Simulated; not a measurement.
Reactions of C8H18 (`CCC(C)CC(C)C`).

Program: an electronic-structure code. Geometries: PBE0-D4/def2-TZVP. ΔE: electronic, gas phase. CBS: MP2 limit from def2 TZ/QZ plus the TZ coupled-cluster correction, frozen cores. This one scheme is used for every species. DFT in def2-TZVPP. def2 core potentials past Kr. For In, Nb, Se outer-core shells are correlated without core-valence functions, which leaves a few kJ/mol of doubt a bond. Scalar relativity is left out up to krypton. Each species was taken in one conformer, which may not be the lowest.

```
                                                                              reaction  CCSD(T)/CBS(def2) (kcal/mol)
                          `CCC(C)CC(C)C` + `FB(Cl)[SeH]` → `C[Se]B(F)Cl` + `CCCC(C)CC`                           0.8
                                          `CCC(C)CC(C)C` + CH₃SH → `CC(C)CCS` + `CCCC`                             ?
                    `CCC(C)CC(C)C` + `[OH][AlH][Cl]` → `C[O][AlH][Cl]` + `CC(C)CC(C)C`                          13.9
`CCC(C)CC(C)C` + `[NH]=[Nb]([OH])([OH])[F]` → `C[O][Nb](=[NH])([OH])[F]` + `CCCCC(C)C`                          11.5
                                            `CCC(C)CC(C)C` + HCl → `CC(C)CCl` + `CCCC`                             ?
               `CCC(C)CC(C)C` + `CC(=O)C(C)C(C)=O` → `CCC(C(C)=O)C(C)=O` + `CCCC(C)CC`                           1.2
                      `CCC(C)CC(C)C` + `CCC(C)O` → `CC[C@H](C)O[C@@H](C)CC` + `CC(C)C`                           4.3
                                   `CCC(C)CC(C)C` + `C#CCO` → `C#CCOC` + `CC(C)CC(C)C`                          10.3
                `CCC(C)CC(C)C` + `[OH][InH][OH]` → `C[CH2][In]([OH])[OH]` + `CCCC(C)C`                          -3.2
                                             `CCC(C)CC(C)C` + H₂ → `CCC(C)C` + propane                             ?
```

Task: Fill in the missing values. (Estimate.)

Result: Computed: `CCC(C)CC(C)C` + CH₃SH → `CC(C)CCS` + `CCCC`: -0.6 kcal/mol; `CCC(C)CC(C)C` + HCl → `CC(C)CCl` + `CCCC`: +4.2 kcal/mol; `CCC(C)CC(C)C` + H₂ → `CCC(C)C` + propane: -13.2 kcal/mol.

Largest T1 diagnostic: 0.021, for `[NH]=[Nb]([OH])([OH])[F]`.

Wall-clock times of runs on species here (2 to 27 atoms): PBE0-D4/def2-TZVPP single point (28 runs), 0.05 to 21 s each on 2 to 6 threads, plus one NVIDIA H100 GPU for 10 of the runs; PBE0-D4/def2-TZVP relaxation (28 runs), 0.15 to 63 s each on 2 to 6 threads, plus one NVIDIA H100 GPU for 11 of the runs; CCSD(T)/def2-TZVPP single point (28 runs), 0.1 s to 7.2 min each on 2 to 6 threads, plus one NVIDIA H100 GPU for 13 of the runs; PBE0-D4/def2-TZVP vibrational analysis (17 runs), 0.15 s to 5 min each on 2 to 4 threads. They ran on various AMD EPYC, Arm Neoverse and Intel Xeon processors (where recorded). Some hosts and some GPUs were shared, and the program was a development build.
